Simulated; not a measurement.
Exchange energies: the exact (Fock) value of the Kohn-Sham orbitals and density-functional approximations, in hartree. Species: Sr [Kr] 5s2; Be3+ 1s1; Hs+ [Rn] 5f14 6d5 7s2. Calculated with a radial shooting solver on a logarithmic mesh with Libxc functionals: non-relativistic Kohn-Sham, r2SCAN, spin-polarised, spherical densities, point nucleus; meta-GGA in the generalised Kohn-Sham scheme. Every spin shell is full or empty, so the densities are truly spherical. Functionals are evaluated on that one density, not self-consistently.

functional,Sr,Be3+,Hs+
exact,-101.907,-1.24801,-561.178
LDA,-96.357,-1.0707,-542.47
B88,-101.95,-1.2377,-561.35
PBE,-101.47,-1.2225,-559.24
PBEsol,-99.358,-1.1694,-552.16
revPBE,-101.65,-1.2408,-559.61
PW86,-101.90,-1.2442,-558.38
OPTX,-102.83,-1.2409,-573.64
WC,-100.92,-1.1981,-558.01
G96,-102.22,-1.2433,-563.74
APBE,-102.31,-1.2417,-562.12
TPSS,-101.75,-1.2483,-558.32
Tao-Mo,-101.19,-1.2485,-556.47

Time and hardware: 3 timed runs behind this took 0.06 to 0.38 s of wall time each, on one thread (processor not recorded).
